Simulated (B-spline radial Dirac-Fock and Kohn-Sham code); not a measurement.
# Two-hole binding energies of Lr⁴⁴⁺

System: the Lr⁴⁴⁺ ion, [Kr] 4d10 4f13.

Calculated with a radial finite-basis atomic code, using relaxed Dirac-Fock hole states (ΔSCF) with Breit and QED corrections and a finite nucleus. U is the two-hole binding energy less the two single-hole energies, the effective repulsion of the holes after relaxation. Each two-hole energy is an average over J within one jj subconfiguration.

```
          holes  E(a) (eV)  E(b) (eV)  E(ab) (eV)  U (eV)
   1s⁻¹ 2p3/2⁻¹   154720.6    24088.0    179376.2   567.7
   1s⁻¹ 3p1/2⁻¹   154720.6     9169.9    164181.6   291.1
   1s⁻¹ 3d3/2⁻¹   154720.6     6866.2    161802.0   215.2
        2p1/2⁻²    30840.9    30840.9     62274.5   592.7
2p1/2⁻¹ 2p3/2⁻¹    30840.9    24088.0     55377.8   448.9
   2s⁻¹ 3p1/2⁻¹    31823.7     9169.9     41212.8   219.2
   2p1/2⁻¹ 3s⁻¹    30840.9     9618.2     40669.0   209.9
2p1/2⁻¹ 3d5/2⁻¹    30840.9     6564.3     37606.4   201.3
   2p3/2⁻¹ 3s⁻¹    24088.0     9618.2     33905.2   199.0
2p3/2⁻¹ 3d5/2⁻¹    24088.0     6564.3           ?       ?
3p1/2⁻¹ 3p3/2⁻¹     9169.9     7546.9     16864.3   147.5
3d3/2⁻¹ 3d5/2⁻¹     6866.2     6564.3     13592.1   161.6
        4d3/2⁻²     2775.9     2775.9      5627.9    76.1
4d3/2⁻¹ 4d5/2⁻¹     2775.9     2692.2      5543.9    75.8
```

Q: Give the missing two-hole energy and U.

A: E(ab) = 30846.2 eV and U = 193.9 eV.
